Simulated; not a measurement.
`O[Si](O)(F)[SiH3]` + `[CH3][Sc]([Cl])[Cl]` → `C[Si](O)(O)[SiH3]` + `[F][Sc]([Cl])[Cl]`  (redistribution)

Calculated with an electronic-structure code (gas phase, PBE0-D4/def2-TZVP geometries, no zero-point term in ΔE). CCSD(T)/CBS is the MP2 limit (def2-TZVPP, def2-QZVPP) plus CCSD(T) − MP2 in def2-TZVPP, frozen cores. Functionals use def2-TZVPP. B3LYP here is the variant with VWN-RPA as its local correlation; programs differ in this. For Sc outer-core shells are correlated without core-valence functions, which leaves a few kJ/mol of doubt a bond. Scalar relativity is left out up to krypton. Each species was taken in one conformer, which may not be the lowest.

| level | ΔE (kJ/mol) | difference from CCSD(T)/CBS |
| --- | --- | --- |
| PBE-D4 | -92.6 | -20.6 |
| r2SCAN-D4 | -84.3 | -12.3 |
| PBE0-D4 | -84.8 | -12.8 |
| B3LYP-D4 | -82.4 | -10.4 |
| ωB97X-V | -84.5 | -12.5 |
| ωB97M-V | -79.5 | -7.5 |
| B2PLYP | -81.8 | -9.8 |
| PBE | -90.8 | -18.8 |
| r2SCAN | -83.8 | -11.8 |
| PBE0 | -83.2 | -11.2 |
| B3LYP | -79.6 | -7.6 |
| HF/def2-TZVPP | -67.1 | 4.9 |
| MP2/def2-TZVPP | -81.4 | -9.4 |
| SCS-MP2/def2-TZVPP | -79.3 | -7.3 |
| CCSD/def2-TZVPP | -76.5 | -4.5 |
| CCSD(T)/def2-TZVPP | -79.9 | -7.9 |
| HF/def2-QZVPP | -66.4 | 5.6 |
| MP2/def2-QZVPP | -76.6 | -4.6 |
| SCS-MP2/def2-QZVPP | -74.9 | -2.9 |
| HF/CBS(def2) | -66.3 | 5.7 |
| MP2/CBS(def2) | -73.5 | -1.5 |
| CCSD/CBS(def2) | -68.5 | 3.5 |
| CCSD(T)/CBS | -72.0 | 0 |

Largest T1 diagnostic among the species: 0.015.

From PBE to PBE0 (25 % exact exchange), in def2-TZVPP and without D4, ΔE moves by +7.5 kJ/mol. In def2-TZVPP, CCSD(T) changes the Hartree–Fock value by −12.8 kJ/mol (the triples alone add −3.5 kJ/mol) and MP2 changes it by −14.3 kJ/mol.

CCSD(T)/CBS has its own doubt, a few kJ/mol and more with outer-core shells, so smaller differences from it don't rank the levels.

Wall times of runs on species here (4 to 13 atoms): PBE-D4/def2-TZVPP single point (4 runs), 2.3 to 3.9 s each on 2 to 4 threads, plus one NVIDIA H100 GPU for one of the runs; PBE0-D4/def2-TZVP vibrational analysis (3 runs), 56 s to 1.9 min each on 2 to 4 threads. They ran on AMD EPYC 7R13 or Arm Neoverse V2 (where recorded). Some hosts and some GPUs were shared, and the program was a development build.
